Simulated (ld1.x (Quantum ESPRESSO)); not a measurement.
## Am (Z = 95): what ld1.x (Quantum ESPRESSO) 7.5 does with a changed input

Command:

```bash
ld1.x < Am.in > Am.out
```

Input:

```
&input
   title='Am', zed=95., rel=1, dft='PBE', iswitch=3,
   config='[Rn] 5f6 6d1 7s2 7p0',
   nld=3, rlderiv=4.10, eminld=-6.0, emaxld=5.0, deld=0.02
 /
 &inputp
   pseudotype=3, lpaw=.true., tm=.true., lloc=-2, rcloc=2.60,
   nlcc=.true., new_core_ps=.true.,
   which_augfun='GAUSS', rmatch_augfun=2.55,
   file_pseudopw='Am.UPF', file_wfcaegen='ae.wfc', file_wfcncgen='nc.wfc', file_beta='beta', file_chi='chi', file_wfcusgen='us.wfc'
 /
6
6S  1  0   2.00   0.00  2.60  2.85  0.0
7S  2  0   2.00   0.00  2.60  2.85  0.0
6P  2  2   6.00   0.00  2.35  2.70  0.0
7P  3  1   0.00   0.00  2.35  2.70  0.0
6D  3  2   1.00   0.00  2.80  3.80  0.0
6D  3  2   0.00   1.35  2.80  3.80  0.0
 &test
   configts(1)='6s2 6p6 6d1 7s2 7p0'
 /
```

This is an input that runs to its end, with one change: angular momentum of 6P typed wrongly.

Question: How does the run end?

Answer: The program refuses the input: "read_psconfig: ps-label wrong?".

```
Program LD1 v.7.5

 %%%%%%%%%%%%%%%%%%%%%%%%%%%%%%%%%%%%%%%%%%%%%%%%%%%%%%%%%%%%%%%%%%%%%%%%%%%%%%
     Error in routine read_psconfig (3):
     ps-label wrong?
 %%%%%%%%%%%%%%%%%%%%%%%%%%%%%%%%%%%%%%%%%%%%%%%%%%%%%%%%%%%%%%%%%%%%%%%%%%%%%%

     stopping ...
```
